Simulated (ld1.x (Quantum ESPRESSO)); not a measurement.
Scattering properties, PAW potential for boron (B)

B (Z = 5), PAW, made with ld1.x (Quantum ESPRESSO) 7.5 (LDA (PZ), scalar-relativistic). Core [He], reference 2s2 2p1. Waves: 2s (bound): rcut 1.00, rcutus 1.72 bohr; 2s channel at -0.2 Ry: rcut 1.00, rcutus 1.72 bohr; 2p (bound): rcut 1.95, rcutus 2.60 bohr; 2p channel at 0.45 Ry: rcut 1.95, rcutus 2.60 bohr. Local part: all-electron potential smoothed inside 2.05 bohr (lloc = -2). Core correction: Bessel-smoothed model core inside 0.80 bohr. Augmentation charge: BESSEL, radius 0.85 bohr.

The phase is arctan(r·u′/u) with u = r·R(r), unwrapped; energies in Ry, scanned from -3 to 5 Ry. A pole is an energy at which the radial function vanishes at the test radius. The pseudo phase is shifted by a multiple of π to meet the all-electron one at the reference energy, and phase errors are pseudo minus all-electron; the curves can meet again beyond the range given. Levels narrower than the energy grid can be missing from the lists of poles.

**Question.** For each channel, where are the poles, and over which energies does the pseudopotential scatter like the atom?

**Answer.**

```csv
channel,radius (bohr),reference energy (Ry),"poles, all-electron","poles, pseudo",unbroken range about the reference energy with phases within 0.05 rad,phase error 1 Ry above the reference energy (rad)
s,2.85,-0.69,"-0.27, 4.47","-0.27, 4.45",the whole range,-0.000
p,2.85,-0.27,"0.18, 4.10","0.18, 4.28",the whole range,+0.000
```

Phases in the p channel:

| E (Ry) | all-electron | pseudo |
| --- | --- | --- |
| -3.00 | 1.358 | 1.358 |
| -2.76 | 1.347 | 1.347 |
| -2.52 | 1.335 | 1.335 |
| -2.28 | 1.321 | 1.321 |
| -2.04 | 1.303 | 1.303 |
| -1.80 | 1.280 | 1.280 |
| -1.56 | 1.251 | 1.251 |
| -1.32 | 1.210 | 1.210 |
| -1.08 | 1.145 | 1.145 |
| -0.84 | 1.028 | 1.028 |
| -0.60 | 0.737 | 0.737 |
| -0.36 | -0.287 | -0.287 |
| -0.12 | -1.251 | -1.251 |
| 0.12 | -1.532 | -1.532 |
| 0.36 | -1.663 | -1.663 |
| 0.60 | -1.756 | -1.756 |
| 0.84 | -1.845 | -1.845 |
| 1.08 | -1.955 | -1.954 |
| 1.32 | -2.122 | -2.120 |
| 1.56 | -2.435 | -2.428 |
| 1.80 | -3.065 | -3.041 |
| 2.04 | -3.789 | -3.761 |
| 2.28 | -4.180 | -4.160 |
| 2.52 | -4.372 | -4.356 |
| 2.76 | -4.481 | -4.467 |
| 3.00 | -4.551 | -4.539 |
| 3.24 | -4.601 | -4.589 |
| 3.48 | -4.640 | -4.627 |
| 3.72 | -4.671 | -4.658 |
| 3.96 | -4.698 | -4.684 |
| 4.20 | -4.723 | -4.706 |
| 4.44 | -4.745 | -4.726 |
| 4.68 | -4.768 | -4.745 |
| 4.92 | -4.791 | -4.763 |

Time and hardware: the calculation behind this took 0.58 s of wall time on one thread (processor not recorded).
